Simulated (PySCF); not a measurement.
## Radial density of At⁵⁷⁺ (astatine, charge +57)

UHF, [Ar] 3d10, closed-shell 1S. Computed with PySCF 2.14 in an uncontracted even-tempered set (16 s from 15 bohr⁻², ratio 2.5; 10 p from 20 bohr⁻², ratio 2.5; 7 d from 20 bohr⁻², ratio 2.5; 4 f from 82 bohr⁻², ratio 2.7; 3 g from 120 bohr⁻², ratio 2.7), with the non-relativistic Hamiltonian (point nucleus).

| r (bohr) | 4πr²ρ (e/bohr) |
| --- | --- |
| 0.000343 | 0.6127 |
| 0.000577 | 1.666 |
| 0.000970 | 4.408 |
| 0.00163 | 11.15 |
| 0.00274 | 26.11 |
| 0.00462 | 53.82 |
| 0.00776 | 89.93 |
| 0.0131 | 109.2 |
| 0.0220 | 99.62 |
| 0.0369 | 124.1 |
| 0.0621 | 146.4 |
| 0.105 | 117.7 |
| 0.176 | 109.2 |
| 0.296 | 13.02 |
| 0.497 | 0.07695 |

A non-relativistic calculation at this Z misses sizeable relativistic shifts. Spin-orbit coupling, which splits the p, d and f shells strongly at this Z, is absent.

Timing: the PySCF run behind this took 16 s (wall time) on one thread of Arm Neoverse N1. The host was shared, so the time is rough. Work shared with other runs, such as the integrals, isn't counted.
